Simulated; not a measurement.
A set of 12 reactions (isomerisation), with CCSD(T)/CBS values in kJ/mol:

```
                                                                       reaction      ΔE
                                           `C=[CH][GaH2]` → `[CH2]1[CH2][GaH]1`    81.6
                                `O[SiH]1[SiH2][SiH2]1` → `[SiH3][SiH]1O[SiH2]1`   -48.7
                                          `FC1([SiH3])N=CO1` → `N#COC(F)[SiH3]`   -11.9
`[SiH3][SiH2][GeH2][GeH2][SiH2][GeH3]` → `[SiH3][GeH2][GeH2][SiH2][SiH2][GeH3]`    -1.0
                                                  `C/C=C/C(C)C` → `C=CC(C)(C)C`    -0.3
                                          `O/C(Cl)=C/[SiH3]` → `O[SiH2]/C=C/Cl`  -148.3
                                                         `CCB1CC1` → `B/C=C/CC`   -29.4
                                                 `C[SiH](F)CS` → `C[Si](C)(F)S`  -123.4
                                                              `COBS` → `CB(O)S`   -99.0
                                              `C[Si]1(F)CCO1` → `C=C[SiH](F)OC`    67.3
                                           `CB[CH](F)[AlH2]` → `FBC[CH2][AlH2]`  -169.8
                                                                `BOCF` → `OCBF`   -56.9
```

Program: an electronic-structure code. Geometries: PBE0-D4/def2-TZVP. ΔE: electronic, gas phase. CBS: MP2 limit from def2 TZ/QZ plus the TZ coupled-cluster correction, frozen cores. This one scheme is used for every species. Double bonds are as drawn, so ΔE can hold a change between cis and trans. DFT in def2-TZVPP. B3LYP here is the variant with VWN-RPA as its local correlation; programs differ in this. For Ga, Ge outer-core shells are correlated without core-valence functions, which leaves a few kJ/mol of doubt a bond. Scalar relativity is left out up to krypton. One conformer a species, not always the lowest.

(1) Give the mean, mean absolute and largest difference (level minus CCSD(T)/CBS, kJ/mol) for: PBE-D4, B3LYP-D4, ωB97M-V, B2PLYP, PBE0, B3LYP, MP2/def2-TZVPP, CCSD/def2-TZVPP, CCSD(T)/def2-TZVPP, HF/def2-QZVPP, MP2/def2-QZVPP, HF/CBS(def2), MP2/CBS(def2), CCSD/CBS(def2). (Estimate.)

The largest T1 diagnostic in the set is 0.015, for `[SiH3][SiH]1O[SiH2]1` (customary mark 0.02).

CCSD(T)/CBS is a level of theory with its own doubt, and the functionals carry their triple-zeta basis error, so these figures describe this set and don't rank the functionals.

Results:

(1) Computed: 
| level | mean | mean absolute | largest |
| --- | --- | --- | --- |
| PBE-D4 | 9.3 | 11.5 | 27.0 |
| B3LYP-D4 | 1.2 | 6.2 | -11.7 |
| ωB97M-V | 3.7 | 4.4 | 12.0 |
| B2PLYP | -0.4 | 5.0 | -14.3 |
| PBE0 | 8.3 | 10.4 | 20.9 |
| B3LYP | 1.3 | 7.0 | -15.6 |
| MP2/def2-TZVPP | -1.7 | 4.6 | 10.6 |
| CCSD/def2-TZVPP | -0.7 | 3.4 | -10.9 |
| CCSD(T)/def2-TZVPP | 0.3 | 2.1 | -5.4 |
| HF/def2-QZVPP | -5.4 | 20.0 | 44.5 |
| MP2/def2-QZVPP | -2.0 | 4.8 | 10.2 |
| HF/CBS(def2) | -5.5 | 20.1 | 44.6 |
| MP2/CBS(def2) | -2.1 | 5.1 | -11.3 |
| CCSD/CBS(def2) | -1.0 | 2.2 | -6.1 |

Wall times of runs on species here (8 to 20 atoms): PBE-D4/def2-TZVPP single point (24 runs), 1.1 to 9 s each on 2 to 6 threads, plus one NVIDIA H100 GPU for 6 of the runs; B3LYP-D4/def2-TZVPP single point (24 runs), 1.8 to 12 s each on 2 to 6 threads, plus one NVIDIA H100 GPU for 6 of the runs; B97M-V/def2-TZVPP single point (12 runs), 2.8 to 16 s each on 2 to 6 threads, plus one NVIDIA H100 GPU for 4 of the runs; wB97M-V/def2-TZVPP single point (24 runs), 3.5 to 20 s each on 2 to 6 threads, plus one NVIDIA H100 GPU for 6 of the runs; PBE0-D4/def2-TZVP relaxation (24 runs), 9.5 to 57 s each on 2 to 6 threads, plus one NVIDIA H100 GPU for 6 of the runs; PBE0-D4/def2-TZVP vibrational analysis (8 runs), 51 s to 3.5 min each on 2 to 4 threads. They ran on various AMD EPYC, Arm Neoverse and Intel Xeon processors (where recorded). Some hosts and some GPUs were shared, so the times are rough. The program was a development build.
